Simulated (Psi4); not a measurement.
Here is a job for Psi4.
```
memory 2 GB

molecule {
0 2
C    -0.00321860   -0.72310986    0.74098122
C    -0.14926074    0.65486258    0.76135888
C     0.14871370   -0.77776372   -0.63542029
C     0.00323715    0.72727827   -0.74525266
H    -0.00656200   -1.47425761    1.51069329
H    -0.30703081    1.39951873    1.51456422
H     0.30636277   -1.54960601   -1.36076760
H     0.88393419    1.26012121   -1.10389175
H    -0.87353323    1.07662001   -1.29060109
}

set {
  basis def2-tzvpp
  reference uhf
}

energy('scf')
print_variables()
```

Problem. Give the nuclear repulsion energy at the level HF/def2-TZVPP in Psi4 1.11.

Solution. 107.0032 Eh

Problem. Give the number of basis functions at the level HF/def2-TZVPP.

Solution. 194

Neither value depends on the state on which the SCF converges: the nuclear repulsion follows from the geometry alone, and the number of basis functions from the atoms and the basis set.
